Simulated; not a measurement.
Ga2(mu-H)2(F)4 (F₄Ga₂H₂), SMILES [F][GaH][F].[F][GaH][F] (of the two monomers; the molecule is their bridged dimer), neutral, multiplicity 1.

Geometry optimised at TPSSh-D3(BJ)/def2-SVP. The isomer is the one that the SMILES or the coordinates give; other isomers of the formula were not compared.

Two levels are set side by side: PBE/def2-SVPD and CAM-B3LYP/def2-SVPD. Energy differences of separate SCF runs at the same geometry; the states with an electron removed or added have multiplicity 2 and 2. Differences are taken from unrounded values.

| quantity | CAM-B3LYP |
|---|---|
| vertical ionisation energy (eV) | 12.91 |
| vertical singlet–triplet gap (eV) | 7.72 |

**Question.** What does PBE give, and how far is it from CAM-B3LYP? (An estimate is asked for; the answer gives what the named calculation found.)

**Answer.** 
```tsv
quantity	PBE	PBE minus CAM-B3LYP
vertical ionisation energy (eV)	11.60	-1.30
vertical singlet–triplet gap (eV)	6.68	-1.04
```
